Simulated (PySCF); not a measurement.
Intended: C$_{2}$H$_{6}$OSi (SMILES C=C[SiH2]O), singlet, geometry from GFN2-xTB, WB97X/6-31G, TDA (PySCF).

Input for PySCF:
```python
from pyscf import gto, scf, dft, tdscf

mol = gto.Mole()
mol.atom = '''
    Si    0.562075   -0.189384   -0.690142
    O     1.180600   -1.008418    0.572141
    C    -0.987410    0.774664   -0.214630
    C    -1.580636    0.725020    0.968122
    H     0.270557   -1.271422   -1.621105
    H     1.545949    0.768875   -1.208775
    H     1.375069   -0.578976    1.400430
    H    -1.424131    1.409612   -0.975774
    H    -1.200185    0.105682    1.766227
    H    -2.472831    1.286847    1.202909
'''
mol.basis = '6-31g'
mol.charge = 0
mol.spin = 0
mol.verbose = 4
mol.build()

mf = dft.RKS(mol)
mf.xc = 'wb97x'
mf.kernel()
td = mf.TDA()
td.nstate = 5
td.kernel()
td.analyze()
```

What the program printed (banner, timings and long lists left out):

```
PySCF version 2.14.0

[INPUT] verbose = 4
[INPUT] num. atoms = 10
[INPUT] num. electrons = 40
[INPUT] charge = 0
[INPUT] spin (= nelec alpha-beta = 2S) = 0
[INPUT] symmetry False subgroup None
[INPUT] Mole.unit = angstrom
[INPUT] Symbol           X                Y                Z      unit          X                Y                Z       unit  Magmom
[...]
nuclear repulsion = 160.249356709659
number of shells = 34
number of NR pGTOs = 136
number of NR cGTOs = 52
basis = 6-31g
ecp = {}

******** <class 'pyscf.dft.rks.RKS'> ********
method = RKS
initial guess = minao
damping factor = 0
level_shift factor = 0
DIIS = <class 'pyscf.scf.diis.CDIIS'>
diis_start_cycle = 1
diis_space = 8
diis_damp = 0
SCF conv_tol = 1e-09
SCF conv_tol_grad = None
SCF max_cycles = 50
direct_scf = True
direct_scf_tol = 1e-13
XC library pyscf.dft.libxc version 7.1.2
    S. Lehtola, C. Steigemann, M. J. T. Oliveira, and M. A. L. Marques,  SoftwareX 7, 1–5 (2018)
XC functionals = wb97x
    J.-D. Chai and M. Head-Gordon,  J. Chem. Phys. 128, 084106 (2008)
radial grids:
    Treutler-Ahlrichs [JCP 102, 346 (1995); DOI:10.1063/1.469408] (M4) radial grids

becke partition: Becke, JCP 88, 2547 (1988); DOI:10.1063/1.454033
pruning grids: <function nwchem_prune>
grids dens level: 3
symmetrized grids: False
atomic radii adjust function: <function treutler_atomic_radii_adjust>
small_rho_cutoff = 0
Set gradient conv threshold to 3.16228e-05
Initial guess from minao.
tot grids = 120352
init E= -444.744377813133
[...]
cycle= 1 E= -444.291186164842  delta_E= 0.453  |g|= 0.647  |ddm|=  2.7
[...]
cycle= 2 E= -444.292683299635  delta_E= -0.0015  |g|= 0.694  |ddm|= 1.06
[...]
cycle= 3 E= -444.379646192406  delta_E= -0.087  |g|= 0.0356  |ddm|= 0.521
[...]
cycle= 4 E= -444.380007325816  delta_E= -0.000361  |g|= 0.018  |ddm|= 0.0646
[...]
cycle= 5 E= -444.38009542209  delta_E= -8.81e-05  |g|= 0.00367  |ddm|= 0.0198
[...]
cycle= 6 E= -444.380099061498  delta_E= -3.64e-06  |g|= 0.00145  |ddm|= 0.00575
[...]
cycle= 7 E= -444.380099695173  delta_E= -6.34e-07  |g|= 0.000199  |ddm|= 0.00187
[...]
cycle= 8 E= -444.380099712027  delta_E= -1.69e-08  |g|= 3.17e-05  |ddm|= 0.000442
[...]
cycle= 9 E= -444.380099712867  delta_E= -8.4e-10  |g|= 6.3e-06  |ddm|= 0.000116
[...]
Extra cycle  E= -444.380099712907  delta_E= -3.98e-11  |g|= 2.69e-06  |ddm|= 1.9e-05
converged SCF energy = -444.380099712907
<class 'pyscf.tdscf.rks.TDA'> does not have attributes  nstate

******** <class 'pyscf.tdscf.rks.TDA'> for <class 'pyscf.dft.rks.RKS'> ********
nstates = 3 singlet
deg_eia_thresh = 1.000e-03
wfnsym = None
conv_tol = 1e-05
eigh lindep = 1e-12
eigh level_shift = 0
eigh max_cycle = 100

Excitation energies (eV)
[7.12902892 7.72411644 8.18693055]

** Singlet excitation energies and oscillator strengths **
Excited State   1:      7.12903 eV    173.91 nm  f=0.0088
      17 -> 21       -0.18239
      18 -> 21       -0.19447
      19 -> 21        0.61049
      20 -> 21        0.17435
Excited State   2:      7.72412 eV    160.52 nm  f=0.0446
      17 -> 21       -0.10792
      18 -> 21       -0.19514
      18 -> 22       -0.15807
      19 -> 22       -0.47022
      20 -> 21       -0.23195
      20 -> 22       -0.36091
Excited State   3:      8.18693 eV    151.44 nm  f=0.0373
      18 -> 22       -0.11672
      19 -> 21        0.14936
      19 -> 22        0.44440
      20 -> 21       -0.32766
      20 -> 22       -0.34307

** Transition electric dipole moments (AU) **
state          X           Y           Z        Dip. S.      Osc.
  1         0.1926      0.1007     -0.0577      0.0505      0.0088
  2        -0.3021      0.0730      0.3730      0.2357      0.0446
  3        -0.2259      0.0080      0.3674      0.1861      0.0373

** Transition velocity dipole moments (imaginary part, AU) **
state          X           Y           Z        Dip. S.      Osc.
  1         0.0310      0.0009     -0.0122      0.0011      0.0028
  2        -0.1068     -0.0153      0.0591      0.0151      0.0356
  3        -0.0053     -0.0308      0.0206      0.0014      0.0031

** Transition magnetic dipole moments (imaginary part, AU) **
state          X           Y           Z
  1         0.2436     -0.0034     -0.8778
  2        -0.2437      0.7625      0.0438
  3        -0.7509     -0.2249      0.0762
```

Task: Why isn't this the intended calculation, and what should change?

Result: td.nstate is no attribute, so the default of three states ran. The run ends without an error and gives excitation energies of 7.13, 7.72, 8.19 eV, where the correct input gives 7.13, 7.72, 8.19, 8.40, 8.69 eV. Mend: td.nstates.
```diff
 td = mf.TDA()
-td.nstate = 5
+td.nstates = 5
 td.kernel()
```
